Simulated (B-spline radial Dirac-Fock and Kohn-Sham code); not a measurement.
Binding energies of Es⁹⁺ at several levels of theory

System: Es⁹⁺, [Rn] 5f4.

The density-functional columns are spherical, spin-unpolarised Dirac-Kohn-Sham results without Breit or QED terms: −ε is minus the orbital energy of the initial state and ΔSCF the difference of two total energies. The reference in the last column comes from Dirac-Fock energy differences between relaxed states, corrected for Breit and QED terms. All numbers are from a B-spline atomic structure program, in eV; a selection of levels is shown. For the 1s level of heavy atoms much of the gap between ΔSCF and the reference is the Breit and QED part, -956.1 eV here; for other levels the error of the functional can be larger.

```csv
level,LDA −ε,LDA ΔSCF,Dirac-Fock
K (1s),138645.1,139523.4,138562.4
L1 (2s),26775.3,26950.2,26965.5
L2 (2p1/2),25935.8,26166.8,26036.9
L3 (2p3/2),20393.3,20564.1,20556.2
M1 (3s),7034.0,7090.3,7165.0
M2 (3p1/2),6640.4,6701.7,6742.8
M3 (3p3/2),5339.2,5390.6,5445.6
M4 (3d3/2),4714.5,4776.2,4795.0
M5 (3d5/2),4462.4,4520.9,4546.7
N1 (4s),1982.2,2009.3,2063.5
N2 (4p1/2),1799.0,1826.4,1868.2
N3 (4p3/2),1446.7,1471.3,1514.2
N4 (4d3/2),1155.6,1180.6,1207.3
N5 (4d5/2),1092.7,1117.0,1144.0
N6 (4f5/2),709.2,734.8,738.1
N7 (4f7/2),691.8,717.1,721.2
O1 (5s),574.2,589.6,608.7
O2 (5p1/2),498.2,513.3,525.9
O3 (5p3/2),405.4,419.3,434.3
O4 (5d3/2),292.6,305.7,308.5
O5 (5d5/2),278.3,291.1,294.3
"O6,7 (5f)",148.3,159.4,157.0
P1 (6s),192.8,202.1,204.8
P2 (6p1/2),166.1,174.9,173.0
P3 (6p3/2),144.2,152.2,150.7
```

Values without a named source are computed, but for edge energies of neutral atoms, which are taken from tables.
